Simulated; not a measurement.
A made-up structure of CBFNa, doublet:

| atom | x (Å) | y (Å) | z (Å) |
| --- | --- | --- | --- |
| F1 | 1.9220 | 1.4763 | -1.0604 |
| C2 | -0.1149 | 0.6042 | 0.1905 |
| B3 | 0.8592 | 0.5737 | -0.7007 |
| Na4 | 0.3404 | -1.7841 | -0.5625 |

It is relaxed with PBE-D4/def2-SVP and then PBE0-D4/def2-TZVP. Atoms count as bonded within 1.22 times the sum of their covalent radii (H–H: 0.88 Å). The end point is not checked to be a true minimum.

(1) Does its bonding change? (Judge from chemistry; the calculation decides.)

## Answers

(1) The calculation gives: Yes. Formed: none; broken: B3–Na4.

Where it ends: The first stage lowers the energy by 1.44 eV in 19 steps. It ends as CBFNa ([F][B][C][Na]):
```xyz
4
angstrom
F 1.7549 2.1537 -0.9655
C 0.5406 -0.1898 -0.4424
B 1.1658 1.0174 -0.7116
Na -0.4546 -2.1113 -0.0137
```

Labels in which every atom is bracketed show which atoms are joined, not bond orders.

For scale, one of the runs: PBE0-D4/def2-TZVP relaxation, 125 basis functions, launched by `dft run in.yaml --threads 2 --pin off --events-out ev --progress --plain --max-ram 4352MiB`. Hardware: 2 CPU threads of an Arm Neoverse V1, shared host. Wall time about 5.6 min.
